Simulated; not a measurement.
The gradient vanishes at this geometry of C3H4Si.

```xyz
8

Si     1.6606    -0.0892     0.2207
C     -1.2578     0.6328    -0.5097
C     -1.4065    -0.4894     0.1558
C     -0.0459     0.0025    -0.0061
H      2.5410     0.9668    -0.3318
H      2.2505    -1.2247     0.9680
H     -1.6903     1.4631    -1.0565
H     -2.0516    -1.2617     0.5595
```
Charge 0, spin multiplicity 1.

Question: Minimum or saddle, according to PBE/def2-TZVP, restricted?

Answer: First-order saddle, 328i cm⁻¹. Modes (cm⁻¹): 328i, 207, 357, 442, 605, 610, 641, 833, 840, 876, 932, 991 (the lowest ones). The lowest imaginary mode moves mainly H6, H5. Stepping along it and relaxing lowers the energy by 2.53 kcal/mol: the bonds are kept (that point against this one: C–Si 1.78 against 1.72 Å; sorted bond angles differing by up to 13°; C–C–C–Si torsions 153° against 180°), and the point group is then Cs (minimum). Another start of this set ends 23.2 kcal/mol lower than the final point (C#C[SiH]=C; Cs).
